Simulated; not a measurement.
Pt29+, 49 electrons, occupied as [Ar] 3d10 4s2 4p5.5 4d10 4f3 5p0.5 (fractional occupations, a model configuration).

All-electron calculation, scalar-relativistic Kohn-Sham, SOGGA, spin-polarised, spherical densities, point nucleus; open shells are filled with parallel spins first (spin-orbit coupling, left out, can overturn this in heavy ions). Program: a radial shooting solver on a logarithmic mesh with Libxc functionals.

Energy parts (eV):
part                       energy
total                  -489488.76
kinetic                 547349.97
electron-nucleus      -1165047.29
Hartree                 136571.18
exchange-correlation     -8362.63

Orbitals (lengths in bohr, moments of r in powers of bohr; r(90%) holds 90 % of the orbital's charge):
orbital,occ.,eigenvalue (eV),r(90%),<r^4>
1s up,1,-79436.20,0.0313,4.517e-07
1s down,1,-79435.59,0.0313,4.517e-07
2s up,1,-14802.13,0.112,0.00006663
2s down,1,-14801.62,0.112,0.00006662
2p up,3,-12964.60,0.106,0.00005374
2p down,3,-12963.95,0.106,0.00005373
3s up,1,-4263.398,0.273,0.002379
3s down,1,-4259.175,0.273,0.002373
3p up,3,-3727.807,0.280,0.002588
3p down,3,-3723.487,0.280,0.002581
3d up,5,-3149.499,0.263,0.001976
3d down,5,-3146.088,0.263,0.001968
4s up,1,-1642.201,0.562,0.04352
4s down,1,-1635.278,0.563,0.04364
4p up,3,-1455.129,0.593,0.05338
4p down,2.5,-1448.452,0.593,0.05355
4d up,5,-1233.915,0.616,0.06100
4d down,5,-1227.299,0.617,0.06129
4f up,3,-999.4090,0.610,0.05691
4f down,0,-992.2385,0.611,0.05741
5s up,0,-841.4321,1.01,0.4703
5s down,0,-836.7918,1.01,0.4721
5p up,0.5,-765.8097,1.07,0.5890
5p down,0,-761.3373,1.07,0.5906
5d up,0,-672.6820,1.14,0.7470
5d down,0,-668.2852,1.14,0.7483
5f up,0,-576.4721,1.21,0.9088
5f down,0,-572.0146,1.21,0.9110
6p up,0,-479.1387,1.68,3.674

The highest occupied level is 5p up at -765.81 eV. The configuration is held as typed, so some empty levels lie below it. Summed over all electrons, <r^2> = 5.038 bohr^2, which gives a Langevin (diamagnetic) susceptibility term of -3.99 x 10^-6 cm^3/mol.

Timing: the calculation behind this took 0.25 s of wall time on one thread (processor not recorded).
